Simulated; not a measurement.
A set of 12 reactions (group exchange), with CCSD(T)/CBS values in kJ/mol:

```json
{"reaction": "`[CH3][Al]([SiH3])[SH]` + `BC` → `B[CH2][Al]([CH3])[SiH3]` + H₂S", "ΔE": "85.9"}
{"reaction": "`COB[O][GaH2]` + `OC(Cl)CF` → `FCB[O][GaH2]` + `COC(O)Cl`", "ΔE": "129.7"}
{"reaction": "`OCB[SiH2]F` + BH₃ → `BB[SiH2]F` + CH₃OH", "ΔE": "-22.1"}
{"reaction": "`O[C](F)(Cl)[ZnH]` + `[SiH3]C1C=N1` → `[SiH3]C1N=[C]1[ZnH]` + `OC(F)Cl`", "ΔE": "-50.2"}
{"reaction": "`[CH3][Ga]([F])[TeH]` + `C=NC=N` → `C=NC(=N)[TeH]` + `[CH3][GaH][F]`", "ΔE": "149.5"}
{"reaction": "`O[SiH2][S][GeH3]` + `[CH3][GaH2]` → `[GaH2][CH2][GeH3]` + `O[SiH2]S`", "ΔE": "49.3"}
{"reaction": "`CC(C)(Br)CBr` + `FC[SiH3]` → `FC([SiH3])CBr` + `CC(C)Br`", "ΔE": "7.1"}
{"reaction": "`C[O][W](=[O])(=[O])[Cl]` + `[CH3][GaH][Cl]` → `C[CH2][GaH][Cl]` + `[O]=[W](=[O])([OH])[Cl]`", "ΔE": "-30.5"}
{"reaction": "`F[SiH2]C1[SiH2][SiH2]1` + CH₄ → `C[SiH2]C1[SiH2][SiH2]1` + H–F", "ΔE": "145.2"}
{"reaction": "`[CH3][GaH][O][InH2]` + `CSCF` → `FC[S][InH2]` + `C[O][GaH][CH3]`", "ΔE": "8.4"}
{"reaction": "`C[O][Ga]([OH])[O]C` + `F[B]1[CH2][GeH2]1` → `C[CH]1[GeH2][B]1F` + `C[O][Ga]([OH])[OH]`", "ΔE": "-63.9"}
{"reaction": "`CC[O][GaH][F]` + `OC=S` → `O[C](=S)[GaH][F]` + `CCO`", "ΔE": "44.4"}
```

Computed with an electronic-structure code on PBE0-D4/def2-TZVP structures; ΔE is electronic, products minus reactants. CBS: MP2 limit from def2 TZ/QZ plus the TZ coupled-cluster correction, frozen cores. This one scheme is used for every species. Functionals use def2-TZVPP. B3LYP here is the variant with VWN-RPA as its local correlation; programs differ in this. Elements past krypton have def2 core potentials. For Br, Ga, Ge, In, Te, W outer-core shells are correlated without core-valence functions, which leaves a few kJ/mol of doubt a bond. Scalar relativity is left out up to krypton. Each species was taken in one conformer, which may not be the lowest. Close contacts that the SMILES don't draw, and that count in the energies: Ga···O 2.19 Å in `COB[O][GaH2]`; Ga···F 2.18 Å in `FCB[O][GaH2]`; H···B 1.47 Å in `OCB[SiH2]F`; H···Si 1.63 Å in `F[SiH2]C1[SiH2][SiH2]1`.

Q: Give the mean, mean absolute and largest difference (level minus CCSD(T)/CBS, kJ/mol) for: PBE-D4, r2SCAN-D4, PBE0-D4, B2PLYP, PBE, PBE0, B3LYP, HF/def2-TZVPP, MP2/def2-TZVPP, CCSD/def2-TZVPP, CCSD(T)/def2-TZVPP, HF/def2-QZVPP, SCS-MP2/def2-QZVPP, HF/CBS(def2). (An estimate is asked.)

A: the program gave:
| level | mean | mean absolute | largest |
| --- | --- | --- | --- |
| PBE-D4 | -3.5 | 6.6 | -12.8 |
| r2SCAN-D4 | -0.4 | 4.7 | -7.8 |
| PBE0-D4 | -2.8 | 4.6 | -13.5 |
| B2PLYP | 1.3 | 4.7 | 12.6 |
| PBE | -3.1 | 6.1 | -12.7 |
| PBE0 | -2.4 | 4.6 | -13.5 |
| B3LYP | 0.6 | 7.7 | 17.2 |
| HF/def2-TZVPP | 4.1 | 15.8 | 29.0 |
| MP2/def2-TZVPP | 0.7 | 4.0 | -10.4 |
| CCSD/def2-TZVPP | -0.2 | 3.9 | -7.9 |
| CCSD(T)/def2-TZVPP | -0.4 | 2.4 | -6.4 |
| HF/def2-QZVPP | 4.3 | 15.7 | 30.7 |
| SCS-MP2/def2-QZVPP | 1.8 | 3.7 | 7.6 |
| HF/CBS(def2) | 4.3 | 15.7 | 31.0 |

The largest T1 diagnostic in the set is 0.022, for `[O]=[W](=[O])([OH])[Cl]` (customary mark 0.02).

CCSD(T)/CBS is a level of theory with its own doubt, and the functionals carry their triple-zeta basis error, so these figures describe this set and don't rank the functionals.

Wall-clock times of runs on species here (2 to 15 atoms): PBE-D4/def2-TZVPP single point (48 runs), 0.2 to 7 s each on 2 to 4 threads, plus one NVIDIA H100 GPU for 3 of the runs; PBE0-D4/def2-TZVPP single point (48 runs), 0.15 to 6.5 s each on 2 to 4 threads, plus one NVIDIA H100 GPU for 3 of the runs; CCSD(T)/def2-QZVPP single point (7 runs), 0.75 to 87 s each on 2 threads, plus one NVIDIA H100 GPU for one of the runs; MP2/def2-QZVPP single point (39 runs), 3.5 to 32 s each on 2 to 4 threads, plus one NVIDIA H100 GPU for 5 of the runs; CCSD(T)/def2-TZVPP single point (46 runs), 0.25 s to 11 min each on 2 to 4 threads, plus one NVIDIA H100 GPU for 5 of the runs; PBE0-D4/def2-TZVP vibrational analysis (43 runs), 1.2 s to 3.8 min each on 2 to 4 threads, plus one NVIDIA H100 GPU for one of the runs. They ran on various AMD EPYC, Arm Neoverse and Intel Xeon processors (where recorded). Some hosts and some GPUs were shared, so the times are rough. The program was a development build.
